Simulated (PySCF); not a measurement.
A PySCF script (with the pyscf-properties extension) for the NMR shieldings of SMILES C[Si@@H]1SC[C@H](C#N)S1, C₄H₇NS₂Si, on a GFN2-xTB geometry:

```python
import basis_set_exchange as bse
import numpy as np
from pyscf import gto, dft
from pyscf.prop import nmr

atoms = """
C     2.269891    0.625497   -0.740240
Si    1.188683   -0.775092   -0.080252
S    -0.522726   -1.082259   -1.355024
C    -1.788417   -0.920361   -0.048790
C    -1.423210    0.152173    0.964525
C    -1.305162    1.454310    0.363522
N    -1.152885    2.478215   -0.121512
S     0.190300   -0.239499    1.766209
H     1.699258    1.547686   -0.845688
H     2.675827    0.370040   -1.714099
H     3.101574    0.818973   -0.069390
H     1.835273   -2.049204    0.191552
H    -2.720687   -0.669191   -0.555540
H    -1.892895   -1.884707    0.448833
H    -2.159240    0.181409    1.773981
"""
names = dict.fromkeys(["C", "Si", "S", "N", "H"], "pcSseg-1")
basis = {el: gto.basis.parse(bse.get_basis(n, elements=[el], fmt="nwchem")) for el, n in names.items()}
mol = gto.M(atom=atoms, basis=basis, charge=0, verbose=0)
mf = dft.RKS(mol, xc="PBE0")
mf.grids.level = 2
mf.grids.alignment = dft.numint.BLKSIZE   # the property module wants whole blocks of grid points
mf.conv_tol = 1e-9
mf.kernel()

calc = nmr.RKS(mf)   # GIAO
C = mf.mo_coeff
Co = C[:, mf.mo_occ > 0]
resp = mf.gen_response(singlet=True, hermi=2)
def vind(x):   # induced exchange potential for any number of trial vectors
    d = np.einsum("pi,xij,qj->xpq", C, 2 * x.reshape(-1, C.shape[1], Co.shape[1]), Co, optimize=True)
    return np.einsum("xpq,pi,qj->xij", resp(d - d.transpose(0, 2, 1)), C, Co, optimize=True).ravel()
mo1, _ = nmr.rhf.solve_mo1(calc, with_cphf=vind)
sigma = calc.kernel(mo1)
for i, s in enumerate(sigma):   # ppm
    w = np.linalg.eigvalsh((s + s.T) / 2)
    print("%2d %-2s iso %8.1f  s11 %8.1f  s22 %8.1f  s33 %8.1f" % (i, mol.atom_pure_symbol(i), w.mean(), *w))
```

Q: What are the results?

A: 
```
 0 C  iso    181.7  s11    175.3  s22    177.9  s33    191.7
 1 Si iso    321.3  s11    267.5  s22    336.6  s33    359.8
 2 S  iso    625.8  s11    471.6  s22    580.5  s33    825.1
 3 C  iso    140.7  s11    106.9  s22    147.5  s33    167.5
 4 C  iso    147.5  s11    121.1  s22    153.5  s33    168.0
 5 C  iso     63.6  s11    -61.2  s22    -45.9  s33    297.9
 6 N  iso    -43.4  s11   -216.6  s22   -168.5  s33    254.8
 7 S  iso    515.7  s11    314.2  s22    443.6  s33    789.3
 8 H  iso     30.4  s11     25.0  s22     30.2  s33     35.8
 9 H  iso     31.1  s11     26.2  s22     28.4  s33     38.8
10 H  iso     31.1  s11     26.3  s22     28.0  s33     39.0
11 H  iso     25.9  s11     22.1  s22     22.8  s33     32.8
12 H  iso     28.4  s11     22.0  s22     26.3  s33     37.0
13 H  iso     28.7  s11     22.6  s22     26.5  s33     37.1
14 H  iso     27.9  s11     23.2  s22     24.4  s33     36.1
```

These numbers come from an equivalent density-fitted implementation of the same equations, which agrees with the script to about 0.01 ppm for H and up to a few tenths of a ppm for heavy atoms, so last digits may differ.

Q: Turn these shieldings into chemical shifts. Chemical shifts δ = σref − σ; TMS for ¹³C (σref 186.93) and ²⁹Si (σref 349.16) and ¹H (σref 31.72); CS2 for ³³S (σref 503.73); NH3 for ¹⁵N (σref 267.73), all at this level.

A: Averaging equivalent atoms: C 5: 123.3; C 3: 46.3; C 4: 39.4; C 0: 5.3; Si 1: 27.9; S 7: -12; S 2: -122; N 6: 311.2; H 11: 5.83; H 14: 3.84; H 12: 3.27; H 13: 2.97; H 8/9/10: 0.86 ppm. Experimental scales use liquid or dissolved standards, which lie at an offset from isolated NH3 (liquid NH3: subtract about 20 ppm). Unscaled 15N shifts of sp2 nitrogen come out 20 to 40 ppm too high even then.

Size and cost of the density-fitted run: 192 basis functions, 110 s wall time on 1 thread of an Intel Xeon, shared host; peak memory 0.85 GiB.
